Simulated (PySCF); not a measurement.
PySCF input (HF/def2-TZVPD):

```python
from pyscf import gto, scf, dft

mol = gto.M(
    atom='''
    C     1.54950262    0.03541386   -0.03666936
    C     0.07274314    0.11773600    0.06451624
    C    -0.96170164    0.80437000    0.49431824
    C    -1.13702037   -0.61306389   -0.30810985
    H     1.94832719   -0.87013057    0.44491615
    H     1.89228484    0.00110116   -1.08181019
    H     2.02253847    0.90412733    0.44170104
    H    -1.47315837   -1.50156545    0.24513677
    H    -1.53113469   -0.60026836   -1.33427542
    ''',
    basis='def2-tzvpd',
    charge=-1,
    spin=0,
    verbose=4,
)

mf = scf.RHF(mol).density_fit(auxbasis='def2-universal-jkfit')
mf.conv_tol = 1e-9
mf.max_cycle = 100
mf.max_memory = 1500
mf.kernel()
if not mf.converged:
    mf = mf.newton()
    mf.kernel(mf.make_rdm1())
mf.analyze()
```

End of the output:

```
Extra cycle  E= -154.285931749567  delta_E= -6.09e-11  |g|= 5.5e-06  |ddm|= 0.000106
converged SCF energy = -154.285931749567
**** SCF Summaries ****
Total Energy =                        -154.285931749567197
Nuclear Repulsion Energy =             100.064087449387046
One-electron Energy =                 -411.447921211557002
Two-electron Energy =                  157.097902012602759
Two-electron Coulomb Energy =          179.731175340016193
DFT Exchange-Correlation Energy =      -22.633273327413434
HOMO-LUMO gap [eV] =                     7.962326501501626
**** MO energy ****
MO #1   energy= -11.0596473580138  occ= 2
MO #2   energy= -11.0083213640084  occ= 2
MO #3   energy= -10.9929281047719  occ= 2
MO #4   energy= -10.978850888685   occ= 2
MO #5   energy= -0.905489181873087 occ= 2
MO #6   energy= -0.785624745348006 occ= 2
MO #7   energy= -0.584223678703665 occ= 2
MO #8   energy= -0.453741630309313 occ= 2
MO #9   energy= -0.404403417551501 occ= 2
MO #10  energy= -0.404190590565336 occ= 2
MO #11  energy= -0.353520973593614 occ= 2
MO #12  energy= -0.307552748317249 occ= 2
MO #13  energy= -0.187784731746856 occ= 2
MO #14  energy= -0.106235389874629 occ= 2
MO #15  energy= -0.0935596921035297 occ= 2
MO #16  energy= 0.199050412198009  occ= 0
MO #17  energy= 0.232073386449677  occ= 0
MO #18  energy= 0.258513909511375  occ= 0
MO #19  energy= 0.268263409585974  occ= 0
MO #20  energy= 0.281651981559035  occ= 0
MO #21  energy= 0.293202830341966  occ= 0
MO #22  energy= 0.307257795223226  occ= 0
MO #23  energy= 0.332441824221864  occ= 0
MO #24  energy= 0.34208797819269   occ= 0
MO #25  energy= 0.361693959229022  occ= 0
MO #26  energy= 0.366572411589863  occ= 0
MO #27  energy= 0.376563179015782  occ= 0
MO #28  energy= 0.386634428342579  occ= 0
MO #29  energy= 0.402157135705989  occ= 0
MO #30  energy= 0.409175040867347  occ= 0
MO #31  energy= 0.449209512564409  occ= 0
MO #32  energy= 0.452136270344214  occ= 0
MO #33  energy= 0.463720303052915  occ= 0
MO #34  energy= 0.476718120424099  occ= 0
MO #35  energy= 0.478374520511381  occ= 0
MO #36  energy= 0.485916047213587  occ= 0
MO #37  energy= 0.501452139754918  occ= 0
MO #38  energy= 0.502495951706799  occ= 0
MO #39  energy= 0.511983522349923  occ= 0
MO #40  energy= 0.515166086794041  occ= 0
MO #41  energy= 0.517839034452733  occ= 0
MO #42  energy= 0.534585863591886  occ= 0
MO #43  energy= 0.543285794816418  occ= 0
MO #44  energy= 0.562900128428834  occ= 0
MO #45  energy= 0.563557028018722  occ= 0
MO #46  energy= 0.57323259509597   occ= 0
MO #47  energy= 0.606874315509854  occ= 0
MO #48  energy= 0.607167322572422  occ= 0
MO #49  energy= 0.624170512523751  occ= 0
MO #50  energy= 0.630487760378484  occ= 0
MO #51  energy= 0.637741706728286  occ= 0
MO #52  energy= 0.638368894150731  occ= 0
MO #53  energy= 0.645968036105888  occ= 0
MO #54  energy= 0.655075760816851  occ= 0
MO #55  energy= 0.655214293755893  occ= 0
MO #56  energy= 0.66678166937522   occ= 0
MO #57  energy= 0.685705068455838  occ= 0
MO #58  energy= 0.702989105607357  occ= 0
MO #59  energy= 0.709016367045544  occ= 0
MO #60  energy= 0.728987392198055  occ= 0
MO #61  energy= 0.765882699701824  occ= 0
MO #62  energy= 0.774417136761953  occ= 0
MO #63  energy= 0.783094517529888  occ= 0
MO #64  energy= 0.788568419106397  occ= 0
MO #65  energy= 0.81285411884394   occ= 0
MO #66  energy= 0.831606187845364  occ= 0
MO #67  energy= 0.851271199345583  occ= 0
MO #68  energy= 0.901179354567936  occ= 0
MO #69  energy= 0.916901402431956  occ= 0
MO #70  energy= 0.920446343857798  occ= 0
MO #71  energy= 0.937888345173811  occ= 0
MO #72  energy= 0.947301491105665  occ= 0
MO #73  energy= 0.953978559594539  occ= 0
MO #74  energy= 0.968077296609837  occ= 0
MO #75  energy= 1.00147052329122   occ= 0
MO #76  energy= 1.02368992480712   occ= 0
MO #77  energy= 1.03166166088663   occ= 0
MO #78  energy= 1.03400971326174   occ= 0
MO #79  energy= 1.0494295146526    occ= 0
MO #80  energy= 1.06521076612779   occ= 0
MO #81  energy= 1.07137850137628   occ= 0
MO #82  energy= 1.0735387931769    occ= 0
MO #83  energy= 1.14231393364177   occ= 0
MO #84  energy= 1.20898451726623   occ= 0
MO #85  energy= 1.22299633933354   occ= 0
MO #86  energy= 1.2675628961874    occ= 0
MO #87  energy= 1.3108090314324    occ= 0
MO #88  energy= 1.33722352331334   occ= 0
MO #89  energy= 1.38979902348228   occ= 0
MO #90  energy= 1.40988722476618   occ= 0
MO #91  energy= 1.47040955598188   occ= 0
MO #92  energy= 1.48722683147445   occ= 0
MO #93  energy= 1.52861874998948   occ= 0
MO #94  energy= 1.56772103160915   occ= 0
MO #95  energy= 1.577903577639     occ= 0
MO #96  energy= 1.6055703178767    occ= 0
MO #97  energy= 1.64184631343099   occ= 0
MO #98  energy= 1.669000670976     occ= 0
MO #99  energy= 1.73381715397979   occ= 0
MO #100 energy= 1.78666144547318   occ= 0
MO #101 energy= 1.79568994077235   occ= 0
MO #102 energy= 1.86259534164487   occ= 0
MO #103 energy= 1.88963021498184   occ= 0
MO #104 energy= 1.97426944042612   occ= 0
MO #105 energy= 2.02539416701901   occ= 0
MO #106 energy= 2.05000832978415   occ= 0
MO #107 energy= 2.17390262171      occ= 0
[...]
```

It need not be the lowest isomer of its formula. Whether it binds its extra electron was not tested at this geometry.
